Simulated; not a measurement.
Reactions of CH₄BCl₂N, SMILES `CNB(Cl)Cl`.

Program: an electronic-structure code. Geometries: PBE0-D4/def2-TZVP. ΔE: electronic, gas phase. CCSD(T)/CBS is the MP2 limit (def2-TZVPP, def2-QZVPP) plus CCSD(T) − MP2 in def2-TZVPP, frozen cores. This one scheme is used for every species, atoms too. Functionals use def2-TZVPP. Open shells (•) are unrestricted, without spin–orbit coupling. Spin–orbit coupling would lower the free atoms: a little for B, C, Cl. One conformer a species, not always the lowest.

| reaction | CCSD/CBS(def2) (kJ/mol) | LDA (SPW92) (kJ/mol) | B97M-V (kJ/mol) | CCSD(T)/CBS(def2) (kJ/mol) |
| --- | --- | --- | --- | --- |
| `CNB(Cl)Cl` → B• + C• + 2 Cl• + 4 H• + N• | 3343 | 3931 | 3438 | 3400 |
| `CNB(Cl)Cl` + H₂ → `CNBCl` + HCl | 50 | 62 | 59 | 55 |
| `CNB(Cl)Cl` + H₂O → `OB(Cl)Cl` + CH₃NH₂ | 9 | 11 | -2 | 11 |
| `CNB(Cl)Cl` + `CCO` → `CCOB(Cl)Cl` + CH₃NH₂ | -3 | 4 | -8 | -3 |

Largest T1 diagnostic: 0.014, for B•.

Wall times of runs on species here: PBE0-D4/def2-TZVP vibrational analysis (8 runs), 0.15 s to 2 min each. They ran on 2 to 4 threads of AMD EPYC 7R13 or Arm Neoverse V2 (where recorded). Some shared hosts; development build.
